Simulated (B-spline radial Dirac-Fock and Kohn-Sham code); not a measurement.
## Widths and yields of inner-shell holes in Pu⁺

System: Pu⁺, [Rn] 5f6 7s1.

Input of the calculation (task.json; shells as n, l, electrons):

```json
{"items": [{
  "Z": 94,
  "q": 1,
  "cfg": [[1, 0, 2], [2, 0, 2], [2, 1, 6], [3, 0, 2], [3, 1, 6], [3, 2, 10], [4, 0, 2], [4, 1, 6], [4, 2, 10], [4, 3, 14], [5, 0, 2], [5, 1, 6], [5, 2, 10], [5, 3, 6], [6, 0, 2], [6, 1, 6], [7, 0, 1]],
  "A": 244,
  "rrms": 5.8948,
  "do": ["binding", "quiet", "decay"],
  "holes": ["K", "L1", "L2", "L3", "M1", "M2", "M3", "M4", "M5", "N1", "N2", "N3", "N4", "N5", "N6", "N7"]
}]}
```

Run with: `python xray_run.py task.json out`

These are calculated numbers from an atomic code on a B-spline grid; the model is independent-particle rates on relativistic LDA orbitals of the hole state (multipoles up to L = 3, Coulomb Auger matrix elements, transition energies from Dirac-Fock).

Partial widths are in eV. Coster-Kronig decay leaves a hole in the same principal shell; its rates are the weakest part of the model, often 1.5 to 2.5 times too large and more for N holes. Holes without an open Auger channel, or with an unreliable SCF state, are not listed.

```
 hole  radiative  Auger  Coster-Kronig  total  fluorescence yield  lifetime (fs)
   1s       99.0   2.13              0    101               0.979        0.00651
   2s       2.74   2.27           11.6   16.6               0.166         0.0397
2p1/2       4.72   3.12           2.56   10.4               0.453         0.0633
2p3/2       3.96   4.69              0   8.65               0.457         0.0761
   3s      0.132   1.69           17.9   19.7             0.00666         0.0333
3p1/2      0.142   1.80           13.2   15.1             0.00941         0.0435
3p3/2      0.159   2.54           8.46   11.2              0.0143         0.0590
3d3/2      0.209   3.49          0.315   4.01              0.0521          0.164
3d5/2      0.193   3.74              0   3.94              0.0491          0.167
   4s    0.00786  0.472           14.4   14.9            0.000529         0.0443
4p1/2    0.00978  0.509           12.5   13.0            0.000752         0.0506
4p3/2    0.00684  0.575           9.51   10.1            0.000678         0.0652
4d3/2    0.00468  0.696           5.76   6.46            0.000725          0.102
4d5/2    0.00361  0.796           5.30   6.10            0.000591          0.108
4f5/2   0.000147  0.385              0  0.385            0.000382           1.71
4f7/2   0.000133  0.434              0  0.434            0.000306           1.52
```
